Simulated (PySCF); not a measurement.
C4H7NSi.
Bonds: C1–C2 (triple), C2–C3, C3–Si4, Si4–N5, N5–C6 (double). Hydrogens: H7 on C1; H8, H9 on C3; H10, H11 on Si4; H12, H13 on C6.

Level of theory: PBE0-D3(BJ)/def2-SVP geometry optimisation, gas phase (PySCF 2.14.0).

Q: List the bond lengths, angles and torsions at this level.

A: 
```csv
bond,length (Å)
C1≡C2,1.212
C2–C3,1.449
C3–Si4,1.894
Si4–N5,1.753
N5=C6,1.262
C1–H7,1.074
"C3–H8, C3–H9",1.103
Si4–H10,1.491
Si4–H11,1.500
C6–H12,1.107
C6–H13,1.112
```

Bonds in one row agree within 0.01 Å and their mean is given. A selection of angles:
```csv
angle,degrees
C2–C1–H7,179.0
C1–C2–C3,177.1
C2–C3–Si4,111.0
C2–C3–H8,111.0
Si4–C3–H8,109.1
Si4–C3–H9,107.7
H8–C3–H9,107.2
C3–Si4–N5,106.7
C3–Si4–H10,109.3
N5–Si4–H10,108.0
N5–Si4–H11,113.1
H10–Si4–H11,110.2
Si4–N5–C6,125.1
N5–C6–H12,120.5
N5–C6–H13,124.5
H12–C6–H13,114.9
```

Dihedral angles: C2–C3–Si4–N5 -66° (synclinal); C3–Si4–N5–C6 113° (anticlinal). The mirror-image conformer, all signs reversed, is as good.

Si4 (SiH2 silicon) is distorted tetrahedral (angles from 106.7° to 113.1°). The 2 C–C bonds span 1.212 Å (C1≡C2, drawn triple) to 1.449 Å (C2–C3, drawn single), a spread of 0.237 Å.

Point group: C1 (no symmetry element, even within 0.4 Å). No PBE0-D3(BJ)/def2-SVP frequencies stand behind this structure, so it isn't proved a minimum. One conformer, not necessarily the lowest.

The PBE0-D3(BJ)/def2-SVP geometry optimisation behind this (13 atoms in its input) took 63 s (wall time) on one thread of Arm Neoverse V1, with a peak memory of 0.5 GiB. The host was shared, so the time is rough.
